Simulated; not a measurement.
One change: `N[Si](N)(N)F` becomes `N[Si](N)(O)F`.

PBE0-D4/def2-TZVP geometries, multiplicity 1. Each molecule was computed in one conformer, which needn't be the lowest.

| property | `N[Si](N)(N)F` |
| --- | --- |
| HOMO–LUMO gap (PBE/def2-TZVPP) / eV | 6.02 |
| LUMO energy (PBE/def2-TZVPP) / eV | 0.04 |
| size of the dipole moment (B3LYP/def2-TZVPP) / D | 1.33 |
| HOMO–LUMO gap (PBE0/def2-TZVPP) / eV | 8.34 |
| ideal-gas entropy at 298 K and 1 bar (rigid rotor, harmonic PBE0-D4/def2-TZVP) / J/(mol·K) | 369 |
| HOMO energy (ωB97M-V/def2-TZVPP) / eV | -9.92 |

(1) Give the same properties after the change, and the shifts. (Estimate.)

## Answers

(1) The program gave:
| property | `N[Si](N)(O)F` | shift |
| --- | --- | --- |
| HOMO–LUMO gap (PBE/def2-TZVPP) / eV | 6.03 | 0.01 |
| LUMO energy (PBE/def2-TZVPP) / eV | -0.10 | -0.14 |
| size of the dipole moment (B3LYP/def2-TZVPP) / D | 1.12 | -0.21 |
| HOMO–LUMO gap (PBE0/def2-TZVPP) / eV | 8.41 | 0.07 |
| ideal-gas entropy at 298 K and 1 bar (rigid rotor, harmonic PBE0-D4/def2-TZVP) / J/(mol·K) | 340 | -29 |
| HOMO energy (ωB97M-V/def2-TZVPP) / eV | -10.10 | -0.18 |

With PBE0 the HOMO falls by 0.19 eV and the LUMO falls by 0.12 eV, so the gap widens by about 0.07 eV. PBE moves the HOMO by -0.15 eV and ωB97M-V by -0.18 eV. The zero-point energy changes by -28.1 kJ/mol with -3 modes. Dipoles are sizes alone; their direction can turn. Modes under 60 cm⁻¹, often nearly free rotors, make the harmonic entropy too high.

B3LYP here is the variant with VWN-RPA as its local correlation; programs differ in this.

Wall-clock times of runs on species here (10 to 11 atoms): PBE0-D4/def2-TZVPP single point (2 runs), 2.4 to 4.6 s each; B97M-V/def2-TZVPP single point (2 runs), 6.5 to 12 s each; wB97M-V/def2-TZVPP single point (2 runs), 9 to 17 s each; PBE0-D4/def2-TZVP relaxation (2 runs), 27 to 37 s each; PBE0-D4/def2-TZVP vibrational analysis (2 runs), 1.9 to 3.6 min each. They ran on 4 threads of Arm Neoverse N1 or Arm Neoverse V1. The hosts were shared with other jobs. The program was a development build.
